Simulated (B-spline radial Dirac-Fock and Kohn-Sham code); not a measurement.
# Compton profile of Am⁵²⁺

System: Am⁵²⁺, [Kr] 4d7.

Input file task.json (cfg lists n, l and occupation; rrms is the nuclear radius in fm):

```json
{"items": [{
  "Z": 95,
  "q": 52,
  "cfg": [[1, 0, 2], [2, 0, 2], [2, 1, 6], [3, 0, 2], [3, 1, 6], [3, 2, 10], [4, 0, 2], [4, 1, 6], [4, 2, 7]],
  "A": 243,
  "rrms": 5.9048,
  "do": ["scatter"],
  "s": [0.0, 0.05, 0.1, 0.15, 0.2, 0.25, 0.3, 0.35, 0.4, 0.45, 0.5, 0.6, 0.7, 0.8, 0.9, 1.0, 1.1, 1.2, 1.4, 1.6, 1.8, 2.0, 2.5, 3.0, 3.5, 4.0, 5.0, 6.0],
  "pz": [0, 0.1, 0.2, 0.3, 0.4, 0.5, 0.6, 0.8, 1.0, 1.2, 1.4, 1.6, 1.8, 2.0, 2.5, 3.0, 4.0, 5.0, 7.0, 10.0, 15.0, 20.0, 30.0, 40.0, 60.0, 100.0],
  "hv_scatter": [1000, 2000, 5000, 10000, 20000, 200000, 500000, 1000000]
}]}
```

Command: `python xray_run.py task.json out`

Method: the impulse approximation on relativistic Hartree-Fock (Dirac-Fock) wave functions, averaged over the configuration. Computed with a radial atomic solver. pz is in atomic units of momentum; subshell profiles are per electron, for a selection of subshells; open shells are spread over both j values by their weights.

```csv
pz,J total,J 2s1/2,J 2p1/2,J 4d3/2,J 4d5/2
0,1.619,0.0254,0.0121,0.0481,0.0491
0.6,1.615,0.0254,0.0121,0.0481,0.0491
0.8,1.611,0.0253,0.0121,0.0481,0.0491
1,1.607,0.0253,0.0121,0.0481,0.0491
1.2,1.601,0.0253,0.0121,0.0481,0.0491
1.4,1.595,0.0253,0.0121,0.0481,0.0491
1.6,1.587,0.0252,0.0121,0.0481,0.0491
1.8,1.579,0.0252,0.0121,0.0481,0.0491
2,1.569,0.0251,0.0121,0.0481,0.0491
2.5,1.541,0.0250,0.0121,0.0480,0.0490
3,1.506,0.0248,0.0121,0.0479,0.0489
4,1.416,0.0243,0.0121,0.0471,0.0481
5,1.305,0.0237,0.0121,0.0453,0.0460
7,1.053,0.0222,0.0121,0.0370,0.0369
10,0.7300,0.0194,0.0120,0.0186,0.0177
15,0.4438,0.0141,0.0115,0.00372,0.00360
20,0.2887,0.00911,0.0106,0.00276,0.00291
30,0.1279,0.00300,0.00792,0.00149,0.00141
40,0.06344,0.000992,0.00516,0.000458,0.000395
60,0.02119,0.000600,0.00187,4.28e-05,3.16e-05
100,0.005119,0.000357,0.000278,1.14e-06,< 1e-6
```

J(0) = 1.619. The 4p3/2 subshell gives the largest part, 16 %.

Mean momentum ⟨p⟩ by subshell (a.u.): 1s1/2 119, 2s1/2 42.1, 2p1/2 54.5, 2p3/2 42.9, 3s1/2 21.0, 3p1/2 25.0, 3p3/2 21.6, 3d3/2 25.8, 3d5/2 24.8, 4s1/2 12.5, 4p1/2 14.0, 4p3/2 12.8, 4d3/2 14.5, 4d5/2 14.1.
